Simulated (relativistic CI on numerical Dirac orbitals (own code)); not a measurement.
# Energy levels of Ra37+

These numbers are calculated, not measured: Dirac-Coulomb-Breit CI, separate exchange-only KLI orbitals for each configuration, a model potential for QED, unscaled Slater integrals (own radial code, finite nucleus).

Configuration list (outside the closed core [Ar] 3d10): 4s²4p⁶4d¹⁰4f⁵, 4s²4p⁶4d⁹4f⁶, 4s²4p⁶4d¹⁰4f⁴5s, 4s²4p⁵4d¹⁰4f⁶, 4s²4p⁶4d¹⁰4f⁴5p, 4s²4p⁶4d¹⁰4f³5s², 4s²4p⁶4d¹⁰4f³5s5p, 4s²4p⁶4d¹⁰4f⁴5d, 4s4p⁶4d¹⁰4f⁶, 4s²4p⁶4d¹⁰4f³5p², 4s²4p⁶4d¹⁰4f³5s5d, 4p⁶4d¹⁰4f⁷, 4s²4p⁶4d¹⁰4f⁴6p. Levels of other configurations are missing.

The lowest level is 4s²4p⁶4d¹⁰4f⁵ ⁴G°5/2, with 36 % of that term; Hund's rules for 4s²4p⁶4d¹⁰4f⁵ give ⁶H° with J = 5/2, of which the calculation keeps J, while another term leads.

```
No.  Configuration  Term     J   E (eV)   %  Landé g
  1  4s²4p⁶4d¹⁰4f⁵   ⁴G°   5/2   0.0000  36    0.632
  2  4s²4p⁶4d¹⁰4f⁵   ⁶H°   7/2   6.6294  57    0.922
  3  4s²4p⁶4d¹⁰4f⁵   ⁶H°   5/2   8.1992  30    0.947
  4  4s²4p⁶4d¹⁰4f⁵   ⁶F°   3/2   8.8718  43    0.873
  5  4s²4p⁶4d¹⁰4f⁵   ⁶F°   1/2   9.9272  57   -0.297
  6  4s²4p⁶4d¹⁰4f⁵   ⁶H°   9/2  10.5015  56    1.034
  7  4s²4p⁶4d¹⁰4f⁵   ²L°  15/2  11.7242  24    1.008
  8  4s²4p⁶4d¹⁰4f⁵   ⁶H°  11/2  12.3565  36    1.060
  9  4s²4p⁶4d¹⁰4f⁵   ⁶F°   7/2  12.8323  39    1.197
 10  4s²4p⁶4d¹⁰4f⁵   ⁴I°  13/2  13.1733  25    1.049
 11  4s²4p⁶4d¹⁰4f⁵   ⁶F°   9/2  15.3122  29    1.199
 12  4s²4p⁶4d¹⁰4f⁵   ⁶F°   5/2  16.9870  46    1.225
 13  4s²4p⁶4d¹⁰4f⁵   ⁴G°  11/2  17.6424  26    1.196
 14  4s²4p⁶4d¹⁰4f⁵   ⁴I°   9/2  18.2773  37    0.973
 15  4s²4p⁶4d¹⁰4f⁵   ⁴P°   5/2  18.4930  19    1.075
 16  4s²4p⁶4d¹⁰4f⁵   ⁴M°  15/2  18.5576  33    1.086
 17  4s²4p⁶4d¹⁰4f⁵   ⁴F°   3/2  18.8993  54    0.709
 18  4s²4p⁶4d¹⁰4f⁵   ⁴K°  11/2  19.1827  36    1.048
 19  4s²4p⁶4d¹⁰4f⁵   ⁶H°  13/2  19.3039  39    1.036
 20  4s²4p⁶4d¹⁰4f⁵   ²P°   1/2  20.3815  62    0.331
 21  4s²4p⁶4d¹⁰4f⁵   ⁶P°   3/2  20.5228  37    1.771
 22  4s²4p⁶4d¹⁰4f⁵   ⁴M°  17/2  20.6919  57    1.013
 23  4s²4p⁶4d¹⁰4f⁵   ⁴H°   7/2  21.0329  34    0.978
 24  4s²4p⁶4d¹⁰4f⁵   ⁴G°   7/2  21.8908  31    0.967
 25  4s²4p⁶4d¹⁰4f⁵   ⁴L°  15/2  23.0109  52    1.000
 26  4s²4p⁶4d¹⁰4f⁵   ⁴I°   9/2  23.0510  25    1.008
 27  4s²4p⁶4d¹⁰4f⁵   ⁴G°   9/2  23.1255  22    1.058
 28  4s²4p⁶4d¹⁰4f⁵   ⁴M°  19/2  23.2645  42    1.041
 29  4s²4p⁶4d¹⁰4f⁵   ²N°  21/2  23.8444  45    1.051
 30  4s²4p⁶4d¹⁰4f⁵   ⁴H°  11/2  23.8960  27    1.082
```

Energies count from the lowest computed level; ° marks odd parity.

The mean weight of the leading LS term, summed over parents, in these 30 levels is 39 %, and that of the leading jj configuration (from the same eigenvectors) 75 %, so jj coupling describes them better and the LS labels are nominal.

At this charge energies of transitions that change n are usually good to better than 1 %, and those within a shell (Δn = 0) to a few per cent. Terms inside the open d or f shell come out 10 to 20 % too wide with unscaled integrals.

LS names give the leading component of a level, which can be under half, so a name can repeat, a term be missing and a line seem to break the LS rules.

Timing: the calculation behind this needed 15 s of wall time on one thread (processor not recorded).
